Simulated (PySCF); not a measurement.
HS₂, SMILES [S]S (connectivity only; charge and spin as stated), charge -1, multiplicity 1. Atoms are numbered in the order given.

```xyz
3

S      0.0127     1.0931     0.0000
S     -0.0888    -1.0083     0.0000
H      1.2187    -1.3575     0.0000
```
Charge -1, spin multiplicity 1.

The structure is a stationary point at B3LYP-D3(BJ)/def2-TZVPD. The multiplicity is an assumed one; other spin states were not compared. The isomer is the one that the SMILES or the coordinates give; other isomers of the formula were not compared.

Level of theory: CAM-B3LYP/def2-TZVPD (PySCF).

Mulliken values depend strongly on the basis, most of all with diffuse functions as here. ESP charges are fitted to the potential on shells at 1.4 to 2.0 van der Waals radii. Atomic charges (e):

| atom | ESP fit | IAO | Mulliken | meta-Löwdin |
|---|---|---|---|---|
| S1 | -0.71 | -0.81 | -0.73 | -0.78 |
| S2 | -0.43 | -0.23 | -0.33 | -0.25 |
| H3 | 0.14 | 0.04 | 0.06 | 0.04 |
